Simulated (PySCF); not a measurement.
A mixed set of molecules. Computed with TDDFT CAM-B3LYP/def2-SVPD, vertical, gas phase, core orbitals frozen in the response in PySCF 2.14.0, density-fitted response routines. Geometries: PBE0-D3(BJ)/def2-SVP; one conformer of each isolated species. Triplets are in the Tamm–Dancoff approximation. Atoms past krypton carry core potentials; spin–orbit coupling is left out.

Question: Rank by computed LUMO energy, highest first.
A. `[H][In]([H])([H])<-[Se](C)C`
B. `O=C1CCC(=O)O1`
C. `N[C@@H]1[C@H]2CC[C@@H](N)[C@@H]12`
D. `F[Si](F)(F)(F)(<-P)<-P`
E. `O=NOO`
F. `[O-][N+](=O)O`
G. `[BH3-][AsH3+]`
H. `C(/C(Cl)=C)=N/[H]`

Answer: C (1.34 eV), D (0.79 eV), G (0.56 eV), A (0.39 eV), B (0.17 eV), H (-0.72 eV), F (-1.08 eV), E (-1.43 eV).

```
                           SMILES  LUMO (eV)  T1 (eV)  HOMO (eV)  gap (eV)  first f ≥ 0.01 (nm)    S1 mainly
N[C@@H]1[C@H]2CC[C@@H](N)[C@@H]12       1.34     5.85      -7.71      9.06                  203  H→L+2 (44%)
           F[Si](F)(F)(F)(<-P)<-P       0.79     6.96      -9.93     10.72                  156  H→L+1 (74%)
                    [BH3-][AsH3+]       0.56     7.09     -10.03     10.59                  163  H-2→L (89%)
      [H][In]([H])([H])<-[Se](C)C       0.39     5.05      -8.64      9.04                  197  H→L+1 (85%)
                    O=C1CCC(=O)O1       0.17     5.03     -10.01     10.18                  151    H→L (80%)
                  [H]/N=C\C(=C)Cl      -0.72     3.42      -9.22      8.50                  209  H-1→L (92%)
                    O=[N+]([O-])O      -1.08        –     -11.24     10.15                  166    H→L (99%)
                            O=NOO      -1.43     2.39     -10.00      8.58                  203    H→L (96%)
```

H and L stand for HOMO and LUMO; a dash means that no computed state gives the value.

- `N[C@@H]1[C@H]2CC[C@@H](N)[C@@H]12`: Löwdin shares by element: HOMO nitrogen 39% or more, carbon 35% or more (atoms not listed hold the other 26%); LUMO hydrogen 30% or more, carbon 10% or more (atoms not listed hold the other 59%).
- `F[Si](F)(F)(F)(<-P)<-P`: Löwdin shares by element: HOMO phosphorus 40%, fluorine 22% or more (atoms not listed hold the other 38%); LUMO phosphorus 32%, silicon 14%, hydrogen 8% or more (atoms not listed hold the other 46%).
- `[BH3-][AsH3+]`: Löwdin shares by element: HOMO (one of a set within 0.03 eV) boron 42%, hydrogen 42% or more, arsenic 8%; LUMO hydrogen 44% or more, arsenic 38% (atoms not listed hold the other 17%).
- `[H][In]([H])([H])<-[Se](C)C`: Löwdin shares by element: HOMO selenium 59%, carbon 14%, indium 13%; LUMO indium 35%, selenium 29%, carbon 5% or more, hydrogen 5% or more (atoms not listed hold the other 25%).
- `O=C1CCC(=O)O1`: Löwdin shares by element: HOMO oxygen 77%, carbon 6% or more (atoms not listed hold the other 17%); LUMO carbon 45% or more, oxygen 38% or more (atoms not listed hold the other 17%).
- `[H]/N=C\C(=C)Cl`: Löwdin shares by element: HOMO carbon 54% or more, chlorine 22%, nitrogen 12%; LUMO carbon 63%, nitrogen 22% (atoms not listed hold the other 15%).
- `O=[N+]([O-])O`: Löwdin shares by element: HOMO oxygen 95%, nitrogen 4%; LUMO oxygen 61%, nitrogen 38%.
- `O=NOO`: Löwdin shares by element: HOMO oxygen 74%, nitrogen 25%; LUMO nitrogen 50%, oxygen 48% or more.

Timing: 8 timed runs behind this (TDDFT CAM-B3LYP/def2-SVPD; inputs of 5 to 20 atoms) took 3.9 s to 4 min of wall time each (median 39 s), on one thread of Arm Neoverse V2 or Intel Xeon 6975P-C (where recorded). Some hosts were shared with other jobs.
